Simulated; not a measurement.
Two isomers of C2H3FSSi: A = `FC1=CS[SiH2]1`, B = `FC1[SiH2]C1=S`.

Gas-phase electronic energies from the program, PBE0-D4/def2-TZVP geometries. CCSD(T)/CBS is the MP2 limit (def2-TZVPP, def2-QZVPP) plus CCSD(T) − MP2 in def2-TZVPP, frozen cores. Functionals use def2-TZVPP.

(1) Which isomer does CCSD(T)/CBS put lower? Give the gap. (Best estimate.)

(2) Give E(B) − E(A) in kJ/mol with CCSD(T)/def2-SVP, CCSD(T)/def2-TZVPP, PBE-D4, LDA (SPW92), HF/def2-TZVPP, ωB97M-V, CCSD/def2-TZVPP. (Estimate.)

(3) Does the order hold for the free energy at 298.15 K (harmonic terms from PBE0-D4)? (An estimate is asked.)

Largest T1 diagnostic: 0.017.

Results:

(1) Computed: A, by 190.8 kJ/mol.

(2) The calculation gave: CCSD(T)/def2-SVP 173.4, CCSD(T)/def2-TZVPP 186.9, PBE-D4 166.8, LDA (SPW92) 169.3, HF/def2-TZVPP 213.8, ωB97M-V 190.7, CCSD/def2-TZVPP 193.0. None reverses the order clearly.

(3) Computed: Yes: G(B) − G(A) = +185.3 kJ/mol.

Leaving LDA and LC-ωPBE aside and taking each functional with its dispersion term where it has one, the values, not all of them listed here, spread over 34.7 kJ/mol, from BLYP-D4 to ωB97X-V. LDA lies +3.6 kJ/mol from PBE without D4. From BLYP to BHLYP (50 % exact exchange), in def2-TZVPP and without D4, E(B) − E(A) moves by +35.2 kJ/mol.

Wall times of runs on species here (8 atoms): BLYP-D4/def2-TZVPP single point (2 runs), 3.5 to 8 s each; CCSD(T)/def2-SVP single point (2 runs), 5 to 19 s each; wB97M-V/def2-TZVPP single point (2 runs), 18 to 44 s each; PBE0-D4/def2-TZVP vibrational analysis (2 runs), 3.3 to 8.4 min each. They ran on 2 threads of AMD EPYC or Arm Neoverse V1. The hosts were shared, so the times are rough. The program was a development build.
